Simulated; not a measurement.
The lead ion Pb2+, 80 electrons, occupied as [Xe] 4f14 5d10 6s1 6p1 (not the ground configuration).

Method: scalar-relativistic Kohn-Sham, SOGGA, spin-polarised, spherical densities, finite nucleus; open shells are filled with parallel spins first (spin-orbit coupling, left out, can overturn this in heavy ions); Fermi nuclear charge, rms radius 5.5012 fm; computed with a radial shooting solver on a logarithmic mesh with Libxc functionals.

Energy parts (Ry):
part                        energy
total                  -41737.5174
kinetic                 47136.4274
electron-nucleus      -104082.2606
Hartree                 15967.5616
exchange-correlation     -759.2458

Orbitals (lengths in bohr, moments of r in powers of bohr; <r^-3> diverges for s and p1/2; r(max) is where P^2 peaks; r(90%) holds 90 % of the orbital's charge):
orbital  occ.  eigenvalue (Ry)  r(90%)  <r^-3>      <r^2>    r(max)
1s up       1        -6472.450  0.0294       -  0.0003576  0.009850
1s down     1        -6472.446  0.0294       -  0.0003576  0.009850
2s up       1        -1158.913   0.105       -   0.005425   0.05718
2s down     1        -1158.912   0.105       -   0.005425   0.05718
2p up       3        -994.8557   0.100   29540   0.004619   0.04761
2p down     3        -994.8541   0.100   29540   0.004619   0.04761
3s up       1        -279.2230   0.256       -    0.03489    0.1612
3s down     1        -279.2211   0.256       -    0.03489    0.1612
3p up       3        -232.1535   0.264    6852    0.03613    0.1613
3p down     3        -232.1516   0.264    6852    0.03613    0.1613
3d up       5        -183.9943   0.248   832.5    0.02993    0.1314
3d down     5        -183.9927   0.248   832.5    0.02993    0.1314
4s up       1        -64.23978   0.551       -     0.1667    0.3624
4s down     1        -64.23688   0.551       -     0.1667    0.3624
4p up       3        -48.80456   0.594    1686     0.1910    0.3824
4p down     3        -48.80127   0.594    1686     0.1910    0.3824
4d up       5        -30.90064   0.642   181.0     0.2144    0.3884
4d down     5        -30.89686   0.641   181.1     0.2144    0.3884
4f up       7        -11.12884   0.721   36.71     0.2467    0.3497
4f down     7        -11.12462   0.721   36.71     0.2467    0.3497
5s up       1        -11.94612    1.22       -     0.8166    0.7888
5s down     1        -11.93894    1.22       -     0.8158    0.7889
5p up       3         -7.66813    1.41   313.5      1.077    0.8817
5p down     3         -7.65752    1.41   314.2      1.072    0.8817
5d up       5         -2.91318    1.96   21.36      1.940     1.072
5d down     5         -2.87335    1.92   21.88      1.886     1.069
6s up       1         -2.15158    3.10       -      5.197     1.915
6s down     0         -2.01769    3.09       -      5.144     1.892
6p up       1         -1.37504    3.93   33.79      8.232     2.375
6p down     0         -1.23198    3.96   33.64      8.345     2.376
7s up       0         -0.71875    6.83       -      26.19     4.588

The highest occupied level is 6p up at -18.708 eV. The configuration is held as typed, so some empty levels lie below it. The electron density at the nucleus is 2.951e+06 e/bohr^3 (large components only). Spin moment in Bohr magnetons: 2. Summed over all electrons, <r^2> = 48.34 bohr^2, which gives a Langevin (diamagnetic) susceptibility term of -38.3 x 10^-6 cm^3/mol. The spin density at the nucleus is 304.9 e/bohr^3 (1s 0.6, 2s 0.5, 3s 0.2, 4s -0.1, 5s -0.1, 6s 303.9).

Run time: the run behind this took 0.39 s of wall time on one thread (processor not recorded).
